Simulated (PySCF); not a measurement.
No²⁺: excitation energy

No²⁺ [Rn] 5f14 (1S) → No²⁺ [Rn] 5f13 6d1 (high-spin determinant), as a difference of total energies. All numbers are calculated (PySCF 2.14, the spin-free X2C one-electron Hamiltonian (Gaussian nucleus), in cc-pVDZ-X2C). Correlated levels: valence: [Xe] 4f14 5d10 frozen; valence and next inner shell: [Kr] 4d10 4f14 frozen. The calculations carry no spin-orbit coupling.

| method | excitation energy (cm⁻¹) |
| --- | --- |
| UHF | 49825 |
| LDA | 71538 |
| PBE | 69327 |
| PBE0 | 65755 |
| r2SCAN | 65651 |
| MP2 (valence) | 74118 |
| SCS-MP2 (valence) | 71382 |
| MP2 (valence and next inner shell) | 73067 |
| SCS-MP2 (valence and next inner shell) | 70122 |

A first-order spin-orbit estimate (lowest level to lowest level, LS coupling) adds -0.663 eV.

One determinant can mix LS terms or lose the atom's symmetry, so its energy needn't be that of a pure term.
